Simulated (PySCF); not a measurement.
F$_{3}$Sb, triplet, at a GFN2-xTB geometry (a higher spin typed on purpose: for a closed-shell molecule this is an excited state) (core potentials on Sb).

Here is a job for PySCF.
```python
from pyscf import gto, scf, dft

mol = gto.M(
    atom='''
Sb   -0.09185253    0.05664473    0.05583195
F    -1.71490896   -1.43900085   -0.07563414
F     0.77886983    2.01073678    0.64213093
F     1.45653683   -0.89272271   -0.88287786
''',
    basis='def2-sv(p)',
    ecp={'Sb': 'def2-sv(p)'},
    spin=2,
    verbose=4,
)

mf = dft.UKS(mol)
mf.xc = 'r2scan'
mf.kernel()
mf.analyze()
```

Question: Estimate the dipole moment that R2SCAN/def2-SV(P) in PySCF returns for this input.

Answer: 1.44 D

Question: Give the nuclear repulsion energy at the level R2SCAN/def2-SV(P).

Answer: 188.1508 Eh

Question: Estimate the number of basis functions that R2SCAN/def2-SV(P) returns for this input.

Answer: 68

Question: Estimate the <S^2> that R2SCAN/def2-SV(P) returns for this input.

Answer: 2.013

Question: What total energy does R2SCAN/def2-SV(P) give?

Answer: -539.4330 Eh

Question: Give the HOMO energy at the level R2SCAN/def2-SV(P).

Answer: -6.33 eV

These values belong to the state on which the SCF converged, which isn't shown to be the lowest.
